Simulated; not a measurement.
C₂H₈OSi, SMILES `CC[SiH2]O`. Total charge 0; spin multiplicity 1.

Z-matrix (Å, degrees):
```
C
C 1 1.526
H 1 1.094 2 111.5
H 1 1.093 2 111.3 3 -120.0
H 1 1.093 2 111.8 3 120.2
Si 2 1.868 1 113.6 3 58.5
H 2 1.096 1 110.5 3 -179.4
H 2 1.097 1 110.5 3 -62.4
O 6 1.653 2 112.4 1 59.9
H 6 1.494 2 108.7 1 -61.8
H 6 1.484 2 110.7 1 177.7
H 9 0.957 6 117.6 2 -78.7
```

Problem. List the harmonic frequencies (cm⁻¹, unscaled) at PBE0-D4/def2-TZVP. (Best estimate.)

Solution. The calculation gave: 87, 148, 171, 220, 313, 565, 638, 688, 755, 845, 879, 914, 949, 986, 995, 1051, 1257, 1265, 1404, 1438, 1494, 1501, 2179, 2233, 3037, 3040, 3080, 3111, 3112, 3934.

Problem. Is this a minimum?

Solution. Yes, all 30 modes are real.

Problem. Give the ideal-gas thermochemistry at 298.15 K and 1 bar (rigid rotor, harmonic oscillator; point group C1, symmetry number 1).

Solution. Zero-point energy 252.9 kJ/mol; H(298) − E = 273.0 kJ/mol; entropy 330.7 J/(mol·K), of which translation 162.9, rotation 106.7, vibration 61.1; G(298) − E = 174.4 kJ/mol. Modes under 100 cm⁻¹ are hindered rotations or soft bends, so the harmonic entropy is rough.

Problem. Rotational constants (cm⁻¹)?

Solution. 0.3353, 0.1197, 0.09976.

Wall times of runs on this molecule (12 atoms): PBE0-D4/def2-TZVP relaxation, 13 s; PBE0-D4/def2-TZVP vibrational analysis, 65 s. They ran on 4 threads of Intel Xeon Platinum 8581C. The hosts were shared, and the program was a development build.
